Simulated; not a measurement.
The gradient vanishes at this geometry of [SiH2Cl]−.

```xyz
4

Si     0.1113     0.1928     0.0000
H      1.5852     0.0692     0.0000
H     -0.7327     1.4074     0.0000
Cl    -0.9638    -1.6693     0.0000
```
Charge -1, spin multiplicity 1.

Minimum or saddle, according to PBE/def2-TZVPD, restricted?

First-order saddle, 1035i cm⁻¹. Modes (cm⁻¹): 1035i, 449, 530, 812, 2211, 2252. The lowest imaginary mode moves mainly H2, H3. Stepping along it and relaxing lowers the energy by 175.4 kJ/mol: the bonds are kept, in a shape that is pyramidal, angles summing to 282° (that point against this one: Cl–Si 2.27 against 2.15 Å; H–Si 1.55 against 1.48 Å; the H–Si–H angle smaller by 38°), and the point group is then Cs (minimum).
